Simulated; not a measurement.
**How the barrier moves along a series**

Four-centre ligand exchange: in every member these bonds form or tighten: B–N, H–O; these break or loosen: B–O, H–N. Only the spectator groups change.

Gas-phase electronic energies, without zero-point energy, by CCSD(T) at an estimated basis limit (MP2 extrapolated from triple and quadruple zeta, plus CCSD(T) − MP2 in triple zeta); the program, def2-TZVPP and QZVPP, frozen cores, on PBE0-D4/def2-TZVP structures. Extrapolation: Hartree–Fock as exp(−7.88 √X), correlation as X^−2.97. All energies, in kJ/mol, count from the separated reactants, without counterpoise correction; the start and end structures are the complexes reached by relaxing down from the saddle, and deeper ones may exist. Brackets give SMILES, or, where every atom is bracketed, only which atoms are joined. Steps whose reference was doubtful or whose search ended elsewhere are left out.

| reactants | products | start structure | saddle | end structure | saddle by PBE-D4/TZ |
| --- | --- | --- | --- | --- | --- |
| BH₃O ([BH2][OH]) + NH₃ | BNH₄ ([BH2][NH2]) + H₂O | -50.5 | 55.1 | -20.2 | 23.6 |
| BH₃O₃ ([OH][B]([OH])[OH]) + NH₃ | BNH₄O₂ ([NH2][B]([OH])[OH]) + H₂O | -2.4 | 124.8 | 7.7 | 95.3 |
| CH₅BO ([BH2][O][CH3]) + NH₃ | BNH₄ ([BH2][NH2]) + CH₄O ([CH3][OH]) | -46.1 | ? | -12.9 | 22.7 |
| CH₅N ([CH3][NH2]) + BH₃O ([BH2][OH]) | CH₆BN ([BH2][NH][CH3]) + H₂O | -72.6 | 44.5 | -31.9 | 15.7 |

Problem. What is the height of the saddle for CH₅BO ([BH2][O][CH3]) + NH₃? (To be estimated.)

Solution. By the calculation: 52.1 kJ/mol relative to the separated reactants, between the members at 44.5 and 55.1; above its start structure the barrier is 52.1 − (-46.1) ≈ 98.2 kJ/mol.

Problem. How do the PBE-D4 saddles lie against the coupled-cluster estimate?

Solution. All lower, by 28.8 to 31.6 kJ/mol.

T1 diagnostic: at most 0.014.

For scale, one of the runs: CCSD(T)/def2-TZVPP, 239 basis functions, launched by `dft run in.yaml --threads 4 --pin off --events-out ev --progress --plain --max-ram 9574MiB`. Time: 3 min of wall clock on 4 CPU threads of an Arm Neoverse V1; the host was shared. Peak host memory: 5 GiB.
